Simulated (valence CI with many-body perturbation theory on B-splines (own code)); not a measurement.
**Energy levels of Lr LXXII**

Computed by configuration interaction combined with many-body perturbation theory (CI+MBPT): four valence electrons over a frozen Dirac-Fock core [Ar] 3d10, radial functions for each j: 11 s, 11 p, 10 d, 8 f, 5 g, 2 h, with the one-electron correlation potential Σ1, the two-electron term Σ2, the three-electron term Σ3, Breit, model QED; selected CI, second order for the rest, scaled by the run's own slope (own B-spline code, finite nucleus).

The last digits are not significant, and no measured levels were compared; by estimate large intervals hold to a few tenths of a per cent, small ones and those within an open d or f shell to about a per cent. Among the levels kept, up to 620 cm⁻¹ of a level comes from second order outside the variational space, and about a tenth of that is noise between levels of different J, which matters for small intervals.

Levels 136 to 172 of 172, with energies above the lowest level, (4s^2 4p1/2^2) J=0. "Leading %" is the weight of the configuration and term that name the level; weights of strongly mixed levels are sums over their largest components and can fall short. In the jj column 3d3/2^4 stands for four electrons in 3d with j = 3/2. Lifetimes count E1, E2, E3, M1 and M2 decay at the calculated energies, and are blank where another channel may lead or the interval is too uncertain; long ones can be off by a factor of two.

| No. | Configuration | Term | J | E (eV) | Leading % | Second component | Lifetime | g | Leading jj |
| --- | --- | --- | --- | --- | --- | --- | --- | --- | --- |
| 136 | 4s 4p2 4f | 3D° | 1 | 2036.3 | 55 | 15 % 4s 4p2 4f 1P° | 92.9 fs | 0.792 | 4s 4p1/2 4p3/2 4f5/2 (84 %) |
| 137 | 4s 4p2 4f | 3H° | 6 | 2039.5 | 63 | 36 % 4s 4p2 4f 5G° | 1.68 ps | 1.215 | 4s 4p1/2 4p3/2 4f7/2 (99 %) |
| 138 | 4s 4p2 4f | 3F° | 2 | 2042.2 | 35 | 24 % 4s 4p2 4f 3D° | 371 fs | 1.004 | 4s 4p1/2 4p3/2 4f7/2 (82 %) |
| 139 | 4s 4p2 4f | 3F° | 4 | 2043.8 | 56 | 11 % 4s 4p2 4f 1G° | 673 fs | 1.178 | 4s 4p1/2 4p3/2 4f7/2 (87 %) |
| 140 | 4s 4p2 4f | 3G° | 5 | 2044.0 | 59 | 16 % 4s 4p2 4f 1H° | 1.27 ps | 1.176 | 4s 4p1/2 4p3/2 4f7/2 (86 %) |
| 141 | 4s 4p2 4f | 1F° | 3 | 2044.6 | 23 | 9 % 4s 4p2 4f 3F° | 74.6 fs | 1.008 | 4s 4p1/2 4p3/2 4f5/2 (56 %) |
| 142 | 4s 4p2 4f | 1F° | 3 | 2048.0 | 29 | 21 % 4s 4p2 4f 3D° | 426 fs | 1.093 | 4s 4p1/2 4p3/2 4f7/2 (89 %) |
| 143 | 4s 4p2 4f | 1D° | 2 | 2054.6 | 43 | 21 % 4s 4p2 4f 3F° | 537 fs | 0.960 | 4s 4p1/2 4p3/2 4f7/2 (92 %) |
| 144 | 4s 4p2 4f | 1P° | 1 | 2059.0 | 43 | 36 % 4s 4p2 4f 3D° | 993 fs | 0.886 | 4s 4p1/2 4p3/2 4f7/2 (91 %) |
| 145 | 4p2 4d2 | 3F | 2 | 2059.5 | 40 | 21 % 4p2 4d2 5G | 2.36 ps | 0.770 | 4p1/2^2 4d3/2^2 (99 %) |
| 146 | 4s 4p2 4f | 1G° | 4 | 2061.3 | 36 | 19 % 4s 4p2 4f 3G° | 129 fs | 1.073 | 4s 4p1/2 4p3/2 4f7/2 (88 %) |
| 147 | 4s 4p2 4f | 3G° | 5 | 2061.6 | 38 | 29 % 4s 4p2 4f 1H° | 121 fs | 1.087 | 4s 4p1/2 4p3/2 4f7/2 (95 %) |
| 148 | 4s 4p2 4f | 3D° | 3 | 2062.1 | 42 | 12 % 4s 4p2 4f 3G° | 104 fs | 1.125 | 4s 4p1/2 4p3/2 4f7/2 (82 %) |
| 149 | 4s 4p2 4f | 3G° | 4 | 2063.4 | 31 | 25 % 4s 4p2 4f 3F° | 77.8 fs | 1.156 | 4s 4p1/2 4p3/2 4f7/2 (96 %) |
| 150 | 4s 4p2 4f | 3P° | 2 | 2065.6 | 38 | 28 % 4s 4p2 4f 3D° | 121 fs | 1.234 | 4s 4p1/2 4p3/2 4f7/2 (92 %) |
| 151 | 4s 4p2 4f | 3F° | 3 | 2069.7 | 38 | 21 % 4s 4p2 4f 1F° | 82.4 fs | 1.105 | 4s 4p1/2 4p3/2 4f7/2 (94 %) |
| 152 | 4p2 4d2 | 3P | 0 | 2074.9 | 59 | 25 % 4p2 4d2 5D | 2.23 ps |  | 4p1/2^2 4d3/2^2 (99 %) |
| 153 | 4s2 4d 4f | 3H° | 4 | 2096.1 | 78 | 14 % 4s2 4d 4f 1G° | 57.4 fs | 0.832 | 4s^2 4d3/2 4f5/2 (94 %) |
| 154 | 4s 4p 4d2 | 5D° | 4 | 2101.5 | 30 | 16 % 4s 4p 4d2 5F° | 279 fs | 1.284 | 4s 4p1/2 4d5/2^2 (92 %) |
| 155 | 4s2 4d 4f | 3F° | 2 | 2102.8 | 54 | 30 % 4s2 4d 4f 1D° | 51.1 fs | 0.827 | 4s^2 4d3/2 4f5/2 (92 %) |
| 156 | 4s 4p 4d2 | 3D° | 2 | 2108.1 | 25 | 18 % 4s 4p 4d2 3P° | 304 fs | 1.333 | 4s 4p1/2 4d5/2^2 (94 %) |
| 157 | 4s 4p 4d2 | 3G° | 5 | 2112.0 | 37 | 20 % 4s 4p 4d2 5G° | 348 fs | 1.198 | 4s 4p1/2 4d5/2^2 (92 %) |
| 158 | 4s2 4d 4f | 3G° | 3 | 2112.2 | 68 | 20 % 4s2 4d 4f 1F° | 53.9 fs | 0.823 | 4s^2 4d3/2 4f5/2 (93 %) |
| 159 | 4s 4p 4d2 | 3D° | 3 | 2119.2 | 28 | 23 % 4s 4p 4d2 3F° | 308 fs | 1.210 | 4s 4p1/2 4d5/2^2 (94 %) |
| 160 | 4s2 4d 4f | 3D° | 1 | 2122.4 | 43 | 31 % 4s2 4d 4f 1P° | 52.0 fs | 0.868 | 4s^2 4d3/2 4f5/2 (94 %) |
| 161 | 4s 4p 4d2 | 3P° | 0 | 2123.4 | 75 | 18 % 4s 4p 4d2 5D° | 347 fs |  | 4s 4p1/2 4d5/2^2 (98 %) |
| 162 | 4s 4p 4d2 | 3G° | 4 | 2126.5 | 27 | 17 % 4s 4p 4d2 1G° | 286 fs | 1.060 | 4s 4p1/2 4d5/2^2 (92 %) |
| 163 | 4s 4p 4d2 | 3F° | 2 | 2127.0 | 26 | 23 % 4s 4p 4d2 1D° | 305 fs | 1.053 | 4s 4p1/2 4d5/2^2 (94 %) |
| 164 | 4s 4p 4d2 | 3P° | 1 | 2128.8 | 30 | 21 % 4s 4p 4d2 3D° | 274 fs | 1.166 | 4s 4p1/2 4d5/2^2 (95 %) |
| 165 | 4s 4p 4d2 | 3D° | 3 | 2129.1 | 33 | 16 % 4s 4p 4d2 3F° | 237 fs | 1.141 | 4s 4p1/2 4d5/2^2 (89 %) |
| 166 | 4s 4p 4d2 | 3P° | 1 | 2136.5 | 47 | 19 % 4s 4p 4d2 1P° | 311 fs | 1.289 | 4s 4p1/2 4d5/2^2 (97 %) |
| 167 | 4p4 | 3P | 1 | 2138.2 | 94 |  | 39.6 fs | 1.469 | 4p1/2 4p3/2^3 (94 %) |
| 168 | 4p4 | 1D | 2 | 2138.9 | 59 | 29 % 4p4 3P | 49.6 fs | 1.148 | 4p1/2 4p3/2^3 (88 %) |
| 169 | 4s2 4d 4f | 3G° | 4 | 2139.0 | 34 | 28 % 4s2 4d 4f 1G° | 54.6 fs | 1.064 | 4s^2 4d3/2 4f7/2 (92 %) |
| 170 | 4s2 4d 4f | 3F° | 3 | 2144.3 | 47 | 31 % 4s2 4d 4f 3D° | 52.8 fs | 1.141 | 4s^2 4d3/2 4f7/2 (90 %) |
| 171 | 4s2 4d 4f | 3H° | 5 | 2144.9 | 65 | 21 % 4s2 4d 4f 1H° | 62.9 fs | 1.036 | 4s^2 4d3/2 4f7/2 (91 %) |
| 172 | 4s2 4d 4f | 3P° | 2 | 2150.4 | 51 | 29 % 4s2 4d 4f 3D° | 52.3 fs | 1.296 | 4s^2 4d3/2 4f7/2 (93 %) |

Where two levels of one J and parity lie close, their mixing, g and order are uncertain.

Timing: a run of the calculation behind this took 2.3 min of wall time on one thread of Arm Neoverse V2. The host was shared, so the time is rough.
